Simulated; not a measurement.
Reactions of `BC1(B)C[SiH2]1`.

Computed with an electronic-structure code on PBE0-D4/def2-TZVP structures; ΔE is electronic, products minus reactants. CBS: MP2 limit from def2 TZ/QZ plus the TZ coupled-cluster correction, frozen cores. This one scheme is used for every species. DFT in def2-TZVPP. For Ga, Ge outer-core shells are correlated without core-valence functions, which leaves a few kJ/mol of doubt a bond. Scalar relativity is left out up to krypton. Each species was taken in one conformer, which may not be the lowest.

| reaction | CCSD(T)/CBS(def2) (eV) |
| --- | --- |
| `BC1(B)C[SiH2]1` + `COC(O)S` → `BSC(O)OC` + `BC1C[SiH2]1` | -0.66 |
| `BC1(B)C[SiH2]1` + `CC(N)O` → `BNC(C)O` + `BC1C[SiH2]1` | -1.10 |
| `BC1(B)C[SiH2]1` + `[OH][GeH2][F]` → `B[O][GeH2][F]` + `BC1C[SiH2]1` | ? |
| `BC1(B)C[SiH2]1` + `CC(=O)O` → `BOC(C)=O` + `BC1C[SiH2]1` | -0.64 |
| `BC1(B)C[SiH2]1` + H₂ → `BC1C[SiH2]1` + BH₃ | ? |
| `BC1(B)C[SiH2]1` + `[SH][GaH][Cl]` → `B[S][GaH][Cl]` + `BC1C[SiH2]1` | ? |
| `BC1(B)C[SiH2]1` + `C=CS` → `BSC=C` + `BC1C[SiH2]1` | -0.64 |
| `BC1(B)C[SiH2]1` + `OCO` → `BOCO` + `BC1C[SiH2]1` | -0.95 |
| `BC1(B)C[SiH2]1` + `FC1C=C1` → `BC1=CC1F` + `BC1C[SiH2]1` | 0.08 |
| `BC1(B)C[SiH2]1` + `O[SiH](S)Cl` → `BO[SiH](S)Cl` + `BC1C[SiH2]1` | -0.86 |

(1) Fill in the missing values. (Estimate.)

Largest T1 diagnostic: 0.015, for `BOC(C)=O`.

Results:

(1) Computed: `BC1(B)C[SiH2]1` + `[OH][GeH2][F]` → `B[O][GeH2][F]` + `BC1C[SiH2]1`: -0.94 eV; `BC1(B)C[SiH2]1` + H₂ → `BC1C[SiH2]1` + BH₃: +0.35 eV; `BC1(B)C[SiH2]1` + `[SH][GaH][Cl]` → `B[S][GaH][Cl]` + `BC1C[SiH2]1`: -0.41 eV.

Wall-clock times of runs on species here (2 to 13 atoms): PBE0-D4/def2-TZVPP single point (22 runs), 0.05 to 5.5 s each on 2 to 4 threads, plus one NVIDIA H100 GPU for one of the runs; PBE0-D4/def2-TZVP vibrational analysis (16 runs), 0.15 s to 3.2 min each on 2 to 4 threads. They ran on various AMD EPYC, Arm Neoverse and Intel Xeon processors (where recorded). Some hosts and some GPUs were shared, so the times are rough. The program was a development build.
